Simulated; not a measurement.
Results at the PBE0-D4/def2-TZVP geometry: size of the dipole moment (ωB97M-V/def2-TZVPP) 0.47 D; zero-point energy (PBE0-D4/def2-TZVP) 69.8 kJ/mol; HOMO–LUMO gap (PBE0/def2-TZVPP) 8.29 eV.

Each molecule was computed in one conformer, which needn't be the lowest.

(1) Which molecule gave them?
A. `FC(F)(F)OB(Cl)Cl`
B. `ClB(Cl)Br`
C. `BN(C)C`
D. `CBOC(C)=O`

## Answers

(1) A. The others give `CBOC(C)=O`: 2.35, 265.8, 7.43; `BN(C)C`: 1.97, 275.3, 7.60; `ClB(Cl)Br`: 0.09, 18.8, 6.83.

Wall-clock times of runs on species here: PBE0-D4/def2-TZVP vibrational analysis (4 runs), 44 s to 5 min each. They ran on 2 to 4 threads of Arm Neoverse V1 or Intel Xeon 6975P-C (where recorded). Some shared hosts; development build.
